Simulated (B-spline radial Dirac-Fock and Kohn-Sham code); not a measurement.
**Magnetic form factor of the 3d shell of Np⁷³⁺**

System: Np⁷³⁺, 1s2 2s2 2p6 3s2 3p6 3d2.

Input of the calculation (task.json; shells as n, l, electrons):

```json
{"items": [{
  "Z": 93,
  "q": 73,
  "cfg": [[1, 0, 2], [2, 0, 2], [2, 1, 6], [3, 0, 2], [3, 1, 6], [3, 2, 2]],
  "A": 237,
  "rrms": 5.7436,
  "do": ["scatter"],
  "s": [0.0, 0.04, 0.05, 0.07, 0.08, 0.1, 0.13, 0.17, 0.21, 0.26, 0.33, 0.42, 0.53, 0.66, 0.83, 1.05, 1.32, 1.66, 2.09, 2.64, 3.32, 4.18, 5.26],
  "pz": [0, 0.1, 0.2, 0.3, 0.4, 0.5, 0.6, 0.8, 1.0, 1.2, 1.4, 1.6, 1.8, 2.0, 2.5, 3.0, 4.0, 5.0, 7.0, 10.0, 15.0, 20.0, 30.0, 40.0, 60.0, 100.0],
  "hv_scatter": [1000, 5000, 8047.8, 20000, 30000, 200000, 500000, 1000000]
}]}
```

Launch: `python xray_run.py task.json out`

Model: relativistic Hartree-Fock (Dirac-Fock) wave functions, averaged over the configuration. Program: a radial finite-basis atomic code. ⟨j_K⟩ is the integral of the 3d radial density with the spherical Bessel function j_K(4πsr), s = sin θ/λ.

```tsv
s (Å⁻¹)	⟨j0⟩	⟨j2⟩	⟨j4⟩
0	1.0000	0.0000	0.0000
0.04	0.9998	0.0001	0.0000
0.05	0.9997	0.0001	0.0000
0.07	0.9993	0.0003	0.0000
0.08	0.9991	0.0003	0.0000
0.1	0.9987	0.0005	0.0000
0.13	0.9977	0.0009	0.0000
0.17	0.9961	0.0016	0.0000
0.21	0.9941	0.0024	0.0000
0.26	0.9909	0.0036	0.0000
0.33	0.9854	0.0058	0.0000
0.42	0.9765	0.0093	0.0000
0.53	0.9629	0.0147	0.0001
0.66	0.9430	0.0225	0.0002
0.83	0.9114	0.0347	0.0005
1.05	0.8620	0.0535	0.0013
1.32	0.7907	0.0796	0.0030
```

Radial moments of the shell: ⟨r²⟩ = 0.01827, ⟨r⁴⟩ = 0.0005558, ⟨r⁶⟩ = 2.535e-05 in powers of bohr.
